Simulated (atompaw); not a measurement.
**How hard is this erbium PAW (atompaw) potential?**

atompaw 4.2.0.5 input, output lines left out:

```
Er 68
GGA-PBESOL scalarrelativistic loggrid 2001 logderivrange -7 5 301
6 6 5 4 0 0
6 0 0
6 1 0
5 2 1
4 3 11
0 0 0
c
c
c
c
v
v
c
c
c
v
v
c
c
v
c
2
2.50 2.10 2.05 1.60
n
n
y
2.8
n
bloechl gaussian
bessel
```

The pseudo-atom Hamiltonian at the reference potential is diagonalised in spherical Bessel functions j_l(qr) that vanish at 20 bohr, with q² up to the cutoff. All-electron valence levels (Ry): 5s -5.1733, 6s -1.1524, 5p -3.2388, 6p -0.8024, 5d -1.1100.

Question: How do the lowest levels (Ry) of each channel move with the cutoff, and are there ghosts?

Answer:

```json
{"cutoff (Ry)": "8", "s #1": "-5.0836", "s #2": "-1.1364", "p #1": "-3.0565", "p #2": "-0.7543", "p #3": "-0.3431", "d #1": "-1.0336", "f #1": "-0.3110", "f #2": "-0.1730", "Σ f·Δε (mRy)": "1349.7"}
{"cutoff (Ry)": "10", "s #1": "-5.1369", "s #2": "-1.1476", "p #1": "-3.1472", "p #2": "-0.7745", "p #3": "-0.3503", "d #1": "-1.0725", "f #1": "-0.3113", "f #2": "-0.1733", "Σ f·Δε (mRy)": "660.0"}
{"cutoff (Ry)": "15", "s #1": "-5.1688", "s #2": "-1.1523", "p #1": "-3.2281", "p #2": "-0.7982", "p #3": "-0.3589", "d #1": "-1.1039", "f #1": "-0.3114", "f #2": "-0.1734", "Σ f·Δε (mRy)": "79.3"}
{"cutoff (Ry)": "18", "s #1": "-5.1725", "s #2": "-1.1524", "p #1": "-3.2349", "p #2": "-0.8009", "p #3": "-0.3599", "d #1": "-1.1089", "f #1": "-0.3114", "f #2": "-0.1734", "Σ f·Δε (mRy)": "25.7"}
{"cutoff (Ry)": "21", "s #1": "-5.1730", "s #2": "-1.1524", "p #1": "-3.2375", "p #2": "-0.8019", "p #3": "-0.3603", "d #1": "-1.1097", "f #1": "-0.3114", "f #2": "-0.1734", "Σ f·Δε (mRy)": "8.7"}
{"cutoff (Ry)": "25", "s #1": "-5.1732", "s #2": "-1.1524", "p #1": "-3.2385", "p #2": "-0.8023", "p #3": "-0.3604", "d #1": "-1.1099", "f #1": "-0.3114", "f #2": "-0.1734", "Σ f·Δε (mRy)": "1.8"}
{"cutoff (Ry)": "35", "s #1": "-5.1733", "s #2": "-1.1524", "p #1": "-3.2388", "p #2": "-0.8024", "p #3": "-0.3604", "d #1": "-1.1099", "f #1": "-0.3114", "f #2": "-0.1734", "Σ f·Δε (mRy)": "0.1"}
{"cutoff (Ry)": "40", "s #1": "-5.1733", "s #2": "-1.1524", "p #1": "-3.2388", "p #2": "-0.8024", "p #3": "-0.3604", "d #1": "-1.1100", "f #1": "-0.3114", "f #2": "-0.1734", "Σ f·Δε (mRy)": "0.0"}
{"cutoff (Ry)": "400", "s #1": "-5.1733", "s #2": "-1.1524", "p #1": "-3.2388", "p #2": "-0.8024", "p #3": "-0.3604", "d #1": "-1.1100", "f #1": "-0.3114", "f #2": "-0.1734", "Σ f·Δε (mRy)": "0.0"}
```

Result: no extra level below or beside the all-electron valence levels (s, p, d, f tested); 10 mRy is reached at 21 Ry and 1 mRy at 30 Ry.

Time and hardware: the atompaw run behind this needed 9.7 s on one thread (processor not recorded).
